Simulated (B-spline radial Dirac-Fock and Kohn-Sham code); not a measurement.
**Radiative decay of the 3d3/2 hole in No⁺**

System: No⁺, configuration 1s2 2s2 2p6 3s2 3p6 3d10 4s2 4p6 4d10 4f14 5s2 5p6 5d10 5f14 6s2 6p6 7s1.

Level of theory: one-electron (LDA, Dirac) transition rates at Dirac-Fock energies; an atomic code on a B-spline grid.

```
       line  multipole  energy (eV)  rate (s⁻¹)  share (%)
Mζ2 (M4-N2)         E1       3135.5    2.17e+13       3.91
      M4-N3         E1       3557.0    1.62e+12      0.291
 Mβ (M4-N6)         E1       4384.9    4.71e+14       84.7
      M4-O2         E1       4624.8    5.41e+12      0.972
      M4-O3         E1       4733.5    4.07e+11     0.0732
      M4-P2         E1       4990.7    8.95e+11      0.161
      M4-O6         E1       5024.2    5.48e+13       9.86
```

The listed lines hold 100.0 % of the radiative rate. The radiative width is 0.366 eV in the length form and 0.369 eV in the velocity form; the two differ because the transition energies are not eigenvalue differences of the potential that gave the orbitals.

Values without a named source are computed, but for edge energies of neutral atoms, which are taken from tables.
